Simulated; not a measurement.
An input meant for Al₂H₆S₂⁺, that is (H2Al-mu-SH)2 with one electron fewer (charge 1, doublet).

```yaml
crystal:
  periodic: [false, false, false]
  atoms:
    - {symbol: Al, position_ang: [-0.424765, -1.168792, 0.977840]}
    - {symbol: H, position_ang: [-2.113100, -1.071573, 1.503102]}
    - {symbol: H, position_ang: [0.325390, -2.304621, 1.345444]}
    - {symbol: S, position_ang: [0.566035, 0.742927, 1.385530]}
    - {symbol: Al, position_ang: [1.002688, 0.746122, -1.015389]}
    - {symbol: H, position_ang: [0.354025, 2.216120, -1.605932]}
    - {symbol: H, position_ang: [2.458175, 0.163148, -1.068233]}
    - {symbol: S, position_ang: [-0.538994, -1.113796, -1.488949]}
    - {symbol: H, position_ang: [-0.650175, 1.549008, 1.423249]}
    - {symbol: H, position_ang: [-1.639998, -0.187102, -1.518306]}
basis:
  gaussian: {orbitals: def2-SVPD, fitting: {mean_field: def2-universal-jkfit}}
total_charge: 1
magnetization: {spin_polarized: true, initial_magnetization: 1}
hamiltonian: {xc: {name: wB97X}}
scf: {omitted_lower_state_checks: [starts]}
relax: {f_tol: 0.0001, max_steps: 2}
```

```sh
$ dft run in.yaml --threads 4 --pin off --events-out ev --progress --plain --max-ram 3916MiB
```

It prints (some lines left out):

```
Functional definition: wB97X
620 factors; integrals over basis functions are off by at most 4.0e-1 eV
620 factors; integrals over basis functions are off by at most 3.1e-5 eV
mean field evaluation 1: about -34940.8544 eV, gradient 1.8e1 eV
mean field evaluation 2: about -34942.2763 eV, gradient 1.2e1 eV
mean field evaluation 4: about -34943.2276 eV, gradient 7.4e-1 eV
mean field evaluation 8: about -34943.2479 eV, gradient 1.1e-1 eV
mean field evaluation 16: about -34943.2498 eV, gradient 6.8e-3 eV
mean field evaluation 32: about -34943.2498 eV, gradient 1.6e-5 eV
mean field -34943.24976731 eV, -1284.1407435632 hartree, gradient 1.6e-5 eV, S^2 0.765769; 0 other end points of the search recorded, 0 dependent functions left out
reference -34943.24971125 eV, -1284.1407415030 hartree; 32, 31 occupied and 118, 119 virtual orbitals, 620 factors
relax step   1: F+E_penalty+E_count = -34943.24976731 eV  Δ(F+E_penalty+E_count) = +0.000e0 eV  max|allowed force component| = 2.591e0 eV/Å  Δτ_max = 0.0000 Å  (68 SCF iters, accepted)
620 factors; integrals over basis functions are off by at most 4.1e-1 eV
620 factors; integrals over basis functions are off by at most 3.2e-5 eV
mean field -34944.11867227 eV, -1284.1726752315 hartree, gradient 2.2e-5 eV, S^2 0.760253; 0 other end points of the search recorded, 0 dependent functions left out
reference -34944.11861548 eV, -1284.1726731445 hartree; 32, 31 occupied and 118, 119 virtual orbitals, 620 factors
relax step   2: F+E_penalty+E_count = -34944.11867227 eV  Δ(F+E_penalty+E_count) = -8.689e-1 eV  max|allowed force component| = 9.367e-1 eV/Å  Δτ_max = 0.1975 Å  (48 SCF iters, accepted)
Error: geometry relaxation did not converge after 2 steps: max|allowed force component| = 9.37e-1 eV/Å (threshold 1.0e-4). Raise `relax.max_steps` over both its present limit and 2, loosen `relax.f_tol`, or start from a geometry closer to equilibrium. Where this run's directory can be resumed (`checkpoint.write`), a resume goes on for up to `relax.max_steps` more
```

**Question.** Something in this input is off. What?

**Answer.** The relaxation is allowed too few steps for its threshold. The SCF steps converged, but the relaxation ran out of steps.

Run time: the run behind this (10 atoms in its input) lasted 34 s of wall time on 4 threads of Arm Neoverse V1. The host was shared, and the program was a development build.
